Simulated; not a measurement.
Spin states of ReH5, started square pyramidal. Each multiplicity (1, 3) was relaxed separately, from its own r2SCANh/def2-TZVP with def2 ECPs geometry; that of the singlet:

```xyz
6

Re     0.1984     0.2323     0.1619
H     -0.1437     0.0031     1.7564
H      1.5550    -0.4863    -0.4203
H     -0.2371     1.6679    -0.5172
H     -1.2493    -0.3678    -0.2171
H     -0.1233    -1.0491    -0.7637
```

Charge 0. Energies are electronic, without zero-point terms. Only these multiplicities were tried. The multiplicity alone is fixed; the spatial state is the one that the search reached.

Results with CCSD(T)/def2-TZVP with def2 ECPs (restricted for the singlet, unrestricted otherwise):

| state | ΔE (kcal/mol) | <S²> of the reference | point group | bonding | Hessian |
|---|---|---|---|---|---|
| singlet | 0.0 | 0.00 | Cs | same bonds, five-coordinate with largest angles of 120° and 118° | minimum |
| triplet | 1.7 | 2.11 | C4v | same bonds, five-coordinate with largest angles of 129° and 129° | minimum |

- singlet: distances Re1–H2 1.656 Å, Re1–H3 1.655 Å, Re1–H4 1.656 Å, Re1–H5 1.617 Å, Re1–H6 1.620 Å; angles at Re1 52, 68, 86, 86, 111, 111, 118, 118, 118, 120°.
- triplet: distances Re1–H2 1.766 Å, Re1–H3 1.636 Å, Re1–H4 1.636 Å, Re1–H5 1.636 Å, Re1–H6 1.636 Å; angles at Re1 67, 67, 67, 67, 103, 103, 128, 129, 129, 129°.

Frozen orbitals beyond the core potentials: 0. Spin–orbit coupling is left out, which matters for heavy atoms.
singlet: The log notes that the restricted HF determinant, a minimum among restricted ones, is lowered by spin polarisation, as is common in HF with low-lying triplets, stretched bonds or diradicals.
triplet: <S²> of the reference determinant is 2.11 against 2.00 for a pure state.
